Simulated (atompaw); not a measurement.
**How hard is this Am PAW (atompaw) potential?**

- Element: americium (Am)
- Generator: atompaw 4.2.0.5
- Type: PAW
- Functional: PBEsol
- Relativity: scalar-relativistic
- Frozen core: [Xe] 4f14
- Valence charge: 27
- Reference configuration: 5d10 5f7 6s2 6p6 6d0 7s2 7p0
- Partial waves: 6s (bound): rc 2.40 bohr; 7s (bound): rc 2.55 bohr; 6p (bound): rc 2.10 bohr; 7p (bound, empty): rc 2.55 bohr; 5d (bound): rc 1.10 bohr; 6d (bound, empty): rc 2.55 bohr; 5f (bound): rc 1.90 bohr; 5f channel at 0.2 Ry: rc 1.90 bohr
- Local potential: troulliermartins scheme with l = 4 at -0.5 Ry, radius 2.40 bohr
- Core correction: smooth core density matched at 2.45 bohr
- Augmentation charge: sinc compensation charge, radius 1.90 bohr; PAW radius 2.55 bohr; waves and projectors: custom rrkj gramschmidtortho

The pseudo-atom Hamiltonian at the reference potential is diagonalised in spherical Bessel functions j_l(qr) that vanish at 20 bohr, with q² up to the cutoff. All-electron valence levels (Ry): 6s -3.7407, 7s -0.2873, 6p -1.6829, 7p -0.0667, 5d -8.1670, 6d -0.0882, 5f -0.1878.

Q: How do the lowest levels (Ry) of each channel move with the cutoff, and are there ghosts?

A:

```json
{"cutoff (Ry)": "8", "s #1": "-3.7360", "s #2": "-0.2658", "s #3": "0.0080", "p #1": "-1.6342", "p #2": "-0.0557", "p #3": "0.0601", "d #1": "-0.0782", "d #2": "0.0588", "f #1": "0.0975", "f #2": "0.2090", "Σ f·Δε (mRy)": "83231.1"}
{"cutoff (Ry)": "21", "s #1": "-3.7407", "s #2": "-0.2872", "s #3": "0.0046", "p #1": "-1.6827", "p #2": "-0.0665", "p #3": "0.0553", "d #1": "-0.0882", "d #2": "0.0575", "f #1": "0.0498", "f #2": "0.0993", "Σ f·Δε (mRy)": "82453.6"}
{"cutoff (Ry)": "45", "s #1": "-3.7407", "s #2": "-0.2873", "s #3": "0.0046", "p #1": "-1.6829", "p #2": "-0.0666", "p #3": "0.0553", "d #1": "-6.9770", "d #2": "-0.0882", "f #1": "-0.1869", "f #2": "0.0978", "Σ f·Δε (mRy)": "11907.6"}
{"cutoff (Ry)": "90", "s #1": "-3.7407", "s #2": "-0.2873", "s #3": "0.0046", "p #1": "-1.6829", "p #2": "-0.0666", "p #3": "0.0553", "d #1": "-8.1634", "d #2": "-0.0882", "f #1": "-0.1878", "f #2": "0.0978", "Σ f·Δε (mRy)": "37.1"}
{"cutoff (Ry)": "160", "s #1": "-3.7407", "s #2": "-0.2873", "s #3": "0.0046", "p #1": "-1.6829", "p #2": "-0.0666", "p #3": "0.0553", "d #1": "-8.1668", "d #2": "-0.0882", "f #1": "-0.1878", "f #2": "0.0978", "Σ f·Δε (mRy)": "2.9"}
{"cutoff (Ry)": "300", "s #1": "-3.7407", "s #2": "-0.2873", "s #3": "0.0046", "p #1": "-1.6829", "p #2": "-0.0666", "p #3": "0.0553", "d #1": "-8.1671", "d #2": "-0.0882", "f #1": "-0.1878", "f #2": "0.0978", "Σ f·Δε (mRy)": "0.2"}
{"cutoff (Ry)": "400", "s #1": "-3.7407", "s #2": "-0.2873", "s #3": "0.0046", "p #1": "-1.6829", "p #2": "-0.0666", "p #3": "0.0553", "d #1": "-8.1671", "d #2": "-0.0882", "f #1": "-0.1878", "f #2": "0.0978", "Σ f·Δε (mRy)": "0.0"}
```

Result: no extra level below or beside the all-electron valence levels (s, p, d, f tested); 10 mRy is reached at 140 Ry and 1 mRy at 230 Ry.

The atompaw run behind this needed 15 s (wall time) on one thread (processor not recorded).
